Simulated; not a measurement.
`C[CH](C)[AlH][NH2]` and `CCC` differ in one atom or group.

PBE0-D4/def2-TZVP geometries, multiplicity 1. Each molecule was computed in one conformer, which needn't be the lowest.

```
                                                                                  property  `C[CH](C)[AlH][NH2]`
                                                        LUMO energy (PBE0/def2-TZVPP) / eV                 -0.25
ideal-gas entropy at 298 K and 1 bar (rigid rotor, harmonic PBE0-D4/def2-TZVP) / J/(mol·K)                   368
                                                       HOMO energy (B3LYP/def2-TZVPP) / eV                 -6.88
                                            size of the dipole moment (PBE/def2-TZVPP) / D                  1.07
                                                         HOMO energy (PBE/def2-TZVPP) / eV                 -5.84
                                                       LUMO energy (B3LYP/def2-TZVPP) / eV                 -0.47
```

(1) Give the same properties after the change, and the shifts. (An estimate is asked.)

Results:

(1) Computed: 
```
                                                                                  property  `CCC`  shift
                                                        LUMO energy (PBE0/def2-TZVPP) / eV   1.31   1.56
ideal-gas entropy at 298 K and 1 bar (rigid rotor, harmonic PBE0-D4/def2-TZVP) / J/(mol·K)    268   -100
                                                       HOMO energy (B3LYP/def2-TZVPP) / eV  -8.95  -2.07
                                            size of the dipole moment (PBE/def2-TZVPP) / D   0.09  -0.98
                                                         HOMO energy (PBE/def2-TZVPP) / eV  -7.70  -1.86
                                                       LUMO energy (B3LYP/def2-TZVPP) / eV   0.96   1.43
```

With PBE0 the HOMO falls by 2.04 eV and the LUMO rises by 1.56 eV, so the gap widens by about 3.60 eV. PBE moves the HOMO by -1.86 eV and ωB97M-V by -2.18 eV. The zero-point energy changes by -57.4 kJ/mol with -12 modes. Dipoles are sizes alone; their direction can turn. Modes under 60 cm⁻¹, often nearly free rotors, make the harmonic entropy too high.

B3LYP here is the variant with VWN-RPA as its local correlation; programs differ in this.

Positive LUMOs are unbound, so they and the gaps depend on the basis.

Wall times of runs on species here (11 to 15 atoms): PBE0-D4/def2-TZVPP single point (2 runs), 2.3 to 7 s each on 2 threads, plus one NVIDIA H100 GPU for one of the runs; B97M-V/def2-TZVPP single point (2 runs), 9 to 10 s each on 2 threads, plus one NVIDIA H100 GPU for one of the runs; wB97M-V/def2-TZVPP single point (2 runs), 11 to 17 s each on 2 threads, plus one NVIDIA H100 GPU for one of the runs; PBE0-D4/def2-TZVP relaxation (2 runs), 12 to 37 s each on 2 threads, plus one NVIDIA H100 GPU for one of the runs; PBE0-D4/def2-TZVP vibrational analysis (2 runs), 1.7 to 3.3 min each on 2 threads, plus one NVIDIA H100 GPU for one of the runs. The processor was AMD EPYC 7R13 (where recorded). Some hosts and some GPUs were shared with other jobs. The program was a development build.
